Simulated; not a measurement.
All-electron atom: the erbium ion Er+ in [Xe] 4f12 6s1. Method: non-relativistic Kohn-Sham, PBE, spin-unpolarised, spherical densities, point nucleus; relativity is left out, which matters for an element this heavy; computed with a radial shooting solver on a logarithmic mesh with Libxc functionals.

Local quantities along the radius. ELF = 1/(1 + alpha^2) is the electron localisation function; alpha = (tau - tau_W)/tau_unif compares the Pauli kinetic energy density with that of the uniform gas.

r (bohr)	ELF	alpha
0.001007	1.000	0.02238
0.001173	0.999	0.02306
0.001365	0.999	0.02389
0.001602	0.999	0.02495
0.001865	0.999	0.02618
0.002171	0.999	0.02769
0.002548	0.999	0.02967
0.002966	0.999	0.03204
0.003453	0.999	0.03504
0.00402	0.998	0.03890
0.004717	0.998	0.04424
0.005491	0.997	0.05105
0.006393	0.996	0.06029
0.007502	0.995	0.07396
0.008734	0.991	0.09271
0.01017	0.986	0.1203
0.01193	0.973	0.1651
0.01389	0.949	0.2322
0.01617	0.897	0.3389
0.01898	0.788	0.5189
0.02209	0.624	0.7763
0.02572	0.452	1.101
0.03018	0.342	1.387
0.03513	0.332	1.419
0.0409	0.410	1.200
0.048	0.553	0.8985
0.05588	0.673	0.6978
0.06505	0.724	0.6167
0.07634	0.693	0.6657
0.08887	0.575	0.8603
0.1035	0.423	1.167
0.1204	0.359	1.335
0.1413	0.443	1.121
0.1645	0.604	0.8101
0.1916	0.711	0.6378
0.2248	0.696	0.6603
0.2617	0.513	0.9734
0.3047	0.282	1.597
0.3575	0.281	1.599
0.4162	0.507	0.9870
0.4845	0.689	0.6722
0.5686	0.719	0.6256
0.6619	0.631	0.7654
0.7706	0.455	1.094
0.9043	0.312	1.484
1.053	0.324	1.445
1.226	0.457	1.090
1.438	0.589	0.8353
1.674	0.607	0.8053
1.949	0.496	1.008
2.287	0.262	1.677
2.663	0.099	3.011
3.1	0.063	3.867
3.609	0.126	2.629
4.235	0.441	1.126
4.93	0.819	0.4702
5.74	0.955	0.2177
6.736	0.986	0.1189
7.841	0.992	0.08760
9.129	0.993	0.08640
10.71	0.987	0.1145

On this mesh the ELF has minima near r = 0.035, 0.12, 0.36, 0.90, 3.1 bohr, which separate the shells, and maxima near 0.065 (0.72), 0.19 (0.71), 0.57 (0.72), 1.7 (0.61).

The calculation behind this needed 0.17 s on one thread (processor not recorded).
